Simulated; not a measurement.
F3+, 6 electrons, occupied as [He] 2s1 2p2 3p1 (not the ground configuration). All-electron calculation, scalar-relativistic Kohn-Sham, exchange-only B88, spin-unpolarised, spherical densities, finite nucleus; Fermi nuclear charge, rms radius 2.8976 fm. Program: a radial shooting solver on a logarithmic mesh with Libxc functionals.

Radial electron density D(r) = 4 pi r^2 rho(r):

```
   r/bohr * D(r) (the largest magnitude, 9.5, reaches the edge; | marks zero)
  0.01249 |   *
  0.01575 |     *
  0.01986 |        *
  0.02504 |            *
  0.03158 |                 *
  0.03983 |                        *
  0.05023 |                                *
  0.06335 |                                         *
  0.07989 |                                                 *
   0.1007 |                                                      *
   0.1271 |                                                      *
   0.1602 |                                                 *
   0.2021 |                                       *
   0.2548 |                            *
   0.3214 |                     *
   0.4053 |                  *
   0.5111 |                    *
   0.6446 |                     *
   0.8064 |                  *
    1.017 |            *
    1.283 |      *
    1.617 |   *
     2.04 |  *
    2.572 |  *
    3.244 | *
    4.091 *
     5.16 *
    6.507 *
```

D(r) has 2 maxima, at r = 0.115, 0.619 bohr, and minima at 0.399 bohr, inside which lie 2.27 electrons.

The calculation behind this took 0.06 s on one thread (processor not recorded).
